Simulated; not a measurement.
Reaction (formal exchange of groups at the Al–N bond): `[AlH2][NH]CS` + `OB[SiH3]` → `OB[SiH2][AlH2]` + `NCS`

Program: an electronic-structure code. Geometries: PBE0-D4/def2-TZVP. ΔE: electronic, gas phase. CCSD(T)/CBS adds triple-zeta CCSD(T) − MP2 to the extrapolated MP2 energy (def2 sets, frozen cores). DFT in def2-TZVPP. B3LYP here is the variant with VWN-RPA as its local correlation; programs differ in this. One conformer a species, not always the lowest.

(1) Is it downhill or uphill in electronic energy at CCSD(T)/CBS, and by how much? (Best estimate.)

(2) What do these levels give: LDA (SPW92), PBE-D4, B3LYP-D4, ωB97X-V, ωB97M-V, revPBE, BLYP, r2SCAN, B3LYP, CAM-B3LYP, CCSD/def2-SVP, HF/def2-TZVPP? (Best estimate.)

Largest T1 diagnostic among the species: 0.015.

## Answers

(1) The program gave: Uphill: ΔE = +96.0 kJ/mol.

(2) The calculation gave: LDA (SPW92) 86.3, PBE-D4 80.9, B3LYP-D4 100.4, ωB97X-V 95.2, ωB97M-V 100.9, revPBE 76.8, BLYP 97.9, r2SCAN 92.9, B3LYP 98.3, CAM-B3LYP 104.2, CCSD/def2-SVP 104.5, HF/def2-TZVPP 103.6 kJ/mol.

Leaving LDA and LC-ωPBE aside and taking each functional with its dispersion term where it has one, the values, not all of them listed here, spread over 24.3 kJ/mol, from PBE-D4 to CAM-B3LYP-D4. LDA lies +6.7 kJ/mol from PBE without D4. From BLYP to BHLYP (50 % exact exchange), in def2-TZVPP and without D4, ΔE moves by +3.9 kJ/mol.

Wall-clock times of runs on species here (8 to 10 atoms): CCSD(T)/def2-SVP single point (4 runs), 1.1 to 3.1 s each; CAM-B3LYP-D4/def2-TZVPP single point (4 runs), 1.8 to 3.6 s each; B97M-V/def2-TZVPP single point (4 runs), 4.4 to 8 s each; PBE0-D4/def2-TZVP vibrational analysis (4 runs), 53 s to 2.2 min each. They ran on 2 threads of various AMD EPYC and Arm Neoverse processors. The hosts were shared, and the program was a development build.
